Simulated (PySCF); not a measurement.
closo-1,6-C2B4H6, neutral singlet in the gas phase. The geometry has D4h symmetry (within 0.05 Å) and had no frequency check at the DFT level, so a distortion to lower symmetry isn't ruled out.

Cartesian coordinates (Å):
```xyz
12

C      0.5338     0.2727    -0.9000
C     -0.5336    -0.2731     0.9000
B     -0.1910     1.1685     0.2410
B      0.1908    -1.1684    -0.2410
B     -1.0333    -0.0397    -0.6249
B      1.0332     0.0404     0.6249
H      1.0708     0.5473    -1.8055
H     -1.0707    -0.5474     1.8055
H     -0.3797     2.3208     0.4787
H      0.3797    -2.3207    -0.4785
H     -2.0524    -0.0792    -1.2411
H      2.0525     0.0790     1.2410
```
Charge 0, spin multiplicity 1.

All levels are single points at this geometry (PBE0-D3(BJ)/def2-SVP); Pople sets use spherical d functions. Orbital energies aren't observables, and empty levels follow the basis.

```
level                          HOMO (eV)  LUMO (eV)  gap (eV)  dipole (D)  vertical IE, Delta-SCF (eV)
-----------------------------  ---------  ---------  --------  ----------  ---------------------------
PBE-D3(BJ)/def2-SVP in PySCF       -6.87      -0.33      6.54        0.00                         9.94
PBE0-D3(BJ)/def2-SVP in PySCF      -7.87       0.63      8.50        0.00                         9.92
B3LYP/3-21G in PySCF               -7.66       0.61      8.28        0.00                            –
B3LYP/6-31G* in PySCF              -7.36       0.81      8.17        0.00                         9.69
M06-2X/6-31G* in PySCF             -8.65       1.82     10.47        0.00                            –
PBE/6-31G* in PySCF                -6.64      -0.02      6.62        0.00                         9.76
```
